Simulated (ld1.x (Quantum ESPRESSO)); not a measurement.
**LDA (PZ) ultrasoft dataset for rhenium (Re), scalar-relativistic all-electron reference.**

```json
{
  "Element": "rhenium (Re)",
  "Generator": "ld1.x (Quantum ESPRESSO) 7.5",
  "Type": "ultrasoft",
  "Functional": "LDA (PZ)",
  "Relativity": "scalar-relativistic",
  "Frozen core": "[Kr] 4d10 4f14",
  "Valence charge": "15",
  "Reference configuration": "5s2 5p6 5d5 6s1.5 6p0.5",
  "Partial waves": "5s (bound): rcut 1.35, rcutus 1.70 bohr; 6s (bound): rcut 1.35, rcutus 1.70 bohr; 5p (bound): rcut 2.00, rcutus 2.10 bohr; 6p (bound): rcut 2.00, rcutus 2.10 bohr; 5d (bound): rcut 1.40, rcutus 1.90 bohr; 5d channel at 4.1 Ry: rcut 1.40, rcutus 1.90 bohr",
  "Local potential": "all-electron potential smoothed inside 1.70 bohr (lloc = -2)",
  "Core correction": "a·sin(br)/r model core inside 1.75 bohr",
  "Augmentation charge": "PSQ, radius 1.05 bohr"
}
```

All-electron outer shells of the reference configuration (LDA (PZ), scalar-relativistic, ld1.x):

| shell | level (eV) | outermost node (bohr) | outermost maximum (bohr) |
| --- | --- | --- | --- |
| 4d | -256.05 | 0.21 | 0.44 |
| 5s | -86.38 | 0.52 | 0.93 |
| 5p | -48.08 | 0.56 | 1.06 |
| 4f | -43.47 | – | 0.41 |
| 6s | -6.76 | 1.24 | 2.54 |
| 5d | -6.37 | 0.62 | 1.43 |
| 6p | -1.90 | 1.48 | 3.56 |

Does this generation succeed?

No. ld1.x (Quantum ESPRESSO) 7.5 stopped with "chargeps: negative rho": the spherical valence density built from the smooth waves and the augmentation charge turned negative at some radius.

Timing: the run behind this lasted 0.73 s of wall time on one thread (processor not recorded).
